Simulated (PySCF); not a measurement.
Species: C2H2F4NO4S2 (charge -1).
Cartesian coordinates in Å at the GFN2-xTB level; atoms count from 1:
```xyz
15
C2H2F4NO4S2 angstrom
O      1.2357    2.3950   -0.6653
S      0.6796    1.1978   -0.1054
O     -0.3758    1.3809    0.8651
N      0.3040    0.1613   -1.2380
S     -0.4847   -1.0935   -0.6888
O     -0.6506   -2.0876   -1.7087
O      0.0170   -1.5650    0.5821
C     -2.2022   -0.4560   -0.2925
F     -3.0071   -1.4935    0.0310
F     -2.7401    0.1177   -1.3875
C      2.0588    0.3816    0.8689
F      3.0710    0.0552    0.0402
F      2.5636    1.2607    1.7642
H     -2.1619    0.2621    0.5301
H      1.6884   -0.5087    1.3828
```

Computed at PBE0/pcSseg-1 (PySCF, non-relativistic), with Q(17O) = −0.0256 b, Q(33S) = −0.0678 b, Q(14N) = 0.02044 b: O1, 17O (I = 5/2): χzz = -8.162 MHz, η = 0.127; S2, 33S (I = 3/2): χzz = 4.349 MHz, η = 0.743; N4, 14N (I = 1): χzz = 4.293 MHz, η = 0.578.

Task: Where would the pure quadrupole (NQR) lines of 17O at O1 fall for the rigid, isolated species?

Result: From the eigenvalues of H = χ/[4I(2I − 1)] × [3Iz² − I(I + 1) + η(Ix² − Iy²)], steps between neighbouring levels, labelled as for η = 0: ±1/2↔±3/2 1.246 MHz, ±3/2↔±5/2 2.441 MHz (sulfonyl oxygen).

Task: Find the zero-field quadrupole resonance frequencies of 33S at S2.

Result: From ν = (|χ|/2)√(1 + η²/3): ν = 2.366 MHz (sulfonyl sulfur).

Task: Find the zero-field quadrupole resonance frequencies of 14N at N4.

Result: From ν± = (3/4)|χ|(1 ± η/3) and ν0 = |χ|η/2: ν+ 3.840 MHz, ν− 2.600 MHz, ν0 1.240 MHz (nitrogen bonded to 2 S).

In a crystal, neighbours and librations shift these lines. The pcSseg-1 basis has no diffuse functions, a weakness for an anion. GFN2-xTB bond lengths can be off by several hundredths of an ångström, more for odd bonds, and the gradients follow them. With so small a basis the couplings can be 20 % off.

One conformer stands for the species.

Run time: the PBE0/pcSseg-1 NMR shielding run behind this (15 atoms in its input) needed 2.7 min (wall time) on one thread (processor not recorded).
